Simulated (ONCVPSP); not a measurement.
Np (Z = 93): ONCV pseudisation with PBE, scalar-relativistic reference atom.

The input file (ONCVPSP 4.0.1):

```
# ATOM AND REFERENCE CONFIGURATION
# atsym  z   nc   nv     iexc    psfile
  Np 93.00   13    6        4      upf
#
#   n    l    f
    1    0    2.00
    2    0    2.00
    2    1    6.00
    3    0    2.00
    3    1    6.00
    3    2   10.00
    4    0    2.00
    4    1    6.00
    4    2   10.00
    4    3   14.00
    5    0    2.00
    5    1    6.00
    5    2   10.00
    5    3    4.00
    6    0    2.00
    6    1    6.00
    6    2    1.00
    7    0    1.00
    7    1    1.00
#
# PSEUDOPOTENTIAL AND OPTIMIZATION
# lmax
    3
#
#   l,   rc,      ep,       ncon, nbas, qcut
    0    2.60    0.00    3    7    5.00
    1    2.30    0.00    4    8    6.50
    2    0.90    0.00    4    8   10.80
    3    1.25    0.00    4    7    8.90
#
# LOCAL POTENTIAL
# lloc, lpopt,  rc(5),   dvloc0
    4    5    0.90    3.00
#
# VANDERBILT-KLEINMAN-BYLANDER PROJECTORs
# l, nproj, debl
    0    2    3.50
    1    2    3.20
    2    2    3.20
    3    2    1.70
#
# MODEL CORE CHARGE
# icmod, fcfact, rcfact
    3    3.75    1.50
#
# LOG DERIVATIVE ANALYSIS
# epsh1, epsh2, depsh
   -3.00    5.00    0.02
#
# OUTPUT GRID
# rlmax, drl
    6.00    0.01
#
# TEST CONFIGURATIONS
# ncnf
    4
# nvcnf
#   n    l    f
    6
    5    3    4.00
    6    0    2.00
    6    1    6.00
    6    2    1.00
    7    0    2.00
    7    1    0.00
#
    6
    5    3    4.00
    6    0    2.00
    6    1    6.00
    6    2    1.00
    7    0    1.00
    7    1    0.00
#
    6
    5    3    4.00
    6    0    2.00
    6    1    6.00
    6    2    1.00
    7    0    0.00
    7    1    0.00
#
    6
    5    3    3.00
    6    0    2.00
    6    1    6.00
    6    2    1.00
    7    0    2.00
    7    1    0.00
#
```

Command:

```bash
oncvpsp.x < Np.dat > Np.out
```

Resulting log (shortened: citation, most of the input echo, consistency checks and plot data are left out):

```
[... start of the log left out ...]

 for l=   3

    Fraction of norm inside rc  0.141526
    Optimizing pswf for qcut=   8.89 a_B^-1,  ecut=  39.54 Ha
    Residual kinetic energy error=  9.53D-03 Ha

    Energy error per electron        Cutoff
         Ha          eV             Ha
         0.01000     0.27211       39.29
         0.00100     0.02721       60.73
         0.00010     0.00272      112.63
         0.00001     0.00027      173.04

Construct Vanderbilt / Kleinmman-Bylander projectors

B matrix Hermiticity error, ll=   0
   1   2    1.7545E-04

  Orthonormal projector coefficients  1.8738E+01  1.0464E+00

B matrix Hermiticity error, ll=   1
   1   2    4.7585E-05

  Orthonormal projector coefficients  1.2261E+01  8.2403E-01

B matrix Hermiticity error, ll=   2
   1   2    2.3220E-04

  Orthonormal projector coefficients  1.4759E+01  5.2389E+00

B matrix Hermiticity error, ll=   3
   1   2    3.8195E-04

  Orthonormal projector coefficients -1.8720E+01  9.9496E+00
oncvpsp: lschvkbb ERROR   3   2 100
```

The run stopped because the bound-state solver with the separable projectors failed.

The run took about 3.7 s on one core of a shared server CPU.
